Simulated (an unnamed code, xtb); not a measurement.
**Two isomers of C2HAlN**

Structure a: `N=C=[C][Al]`, a doublet. Structure b: `[CH]=C=[N][Al]`, a doublet. Both are isolated molecules in the gas phase, relaxed with B3LYP/6-31G*.

a (Å):

```csv
atom,x (Å),y (Å),z (Å)
C,-2.3169,-0.7047,-0.5960
C,-2.9042,-1.7948,-0.9142
Al,-3.8065,-3.4681,-1.3899
N,-1.6571,0.3429,-0.3725
H,-2.0168,0.9322,0.3834
```

b (Å):

```csv
atom,x (Å),y (Å),z (Å)
C,-2.3404,0.4831,-0.3279
C,-2.4663,-0.7763,-0.5595
Al,-2.3247,-3.7892,-1.0976
N,-2.4055,-1.9849,-0.7765
H,-2.9575,1.3512,-0.1893
```

Runs give these differences E(b) − E(a): GFN2-xTB −24.6 kcal/mol; HF/STO-3G −22.3 kcal/mol (at GFN2-xTB geometries); r2SCAN-D4/def2-SVP −10.2 kcal/mol (at GFN2-xTB geometries).

Problem. Estimate E(b) − E(a) at the level CCSD(T)/def2-SVP.

Solution. Calculated at CCSD(T)/def2-SVP: E(b) − E(a) = −10.9 kcal/mol, so structure b lies lower.

Level by level:

```
             level      geometry  E(b) − E(a) (kcal/mol)  departure from the last row (kcal/mol)  job, with rough time for the two
          GFN2-xTB      GFN2-xTB                     −24.6                                   −13.7                      optimisation
         HF/STO-3G      GFN2-xTB                     −22.3                                   −11.4                 single point, 3 s
r2SCAN-D4/def2-SVP      GFN2-xTB                     −10.2                                    +0.8                single point, 13 s
      B3LYP/6-31G*  B3LYP/6-31G*                     −12.2                                    −1.2             optimisation, 4.1 min
       HF/def2-SVP  B3LYP/6-31G*                      −8.0                                    +2.9           part of the CCSD(T) run
      MP2/def2-SVP  B3LYP/6-31G*                     −15.5                                    −4.5           part of the CCSD(T) run
  CCSD(T)/def2-SVP  B3LYP/6-31G*                     −10.9                                                        single point, 50 s
```

As drawn, b has 1 Al–N, 1 C–H in place of 1 C–Al, 1 N–H.

The levels shown agree on the order. The largest departure from CCSD(T)/def2-SVP is that of GFN2-xTB, 13.7 kcal/mol. MP2 in a larger basis moves the difference by −0.7 kcal/mol, a step that isn't added because spin contamination makes open-shell MP2 unreliable in this search.

With harmonic frequencies from B3LYP/6-31G* (ideal gas, rigid rotor, one conformer each, 298.15 K, 1 atm): the zero-point term adds −0.5 kcal/mol; ΔH is −11.4 and ΔG −11.2 kcal/mol.

Open shells are spin-unrestricted, with notable spin contamination under HF/STO-3G, HF/def2-SVP, MP2/def2-SVP, CCSD(T)/def2-SVP. The correlated steps freeze 8 core orbitals. Programs: unnamed code, xtb 6.7.1; the last row on 1 thread of Intel(R) Xeon(R) Processor @ 2.50GHz (Skylake/Cascade Lake) on a shared host.

Wall times with 5 atoms in the input: unnamed code (12 runs), 0.92 s to 3 min each. They ran on one thread of Intel Xeon at 2.5 GHz (Skylake/Cascade Lake). Each time covers all that its run computed. The machines were shared, and the unnamed code was a development build.
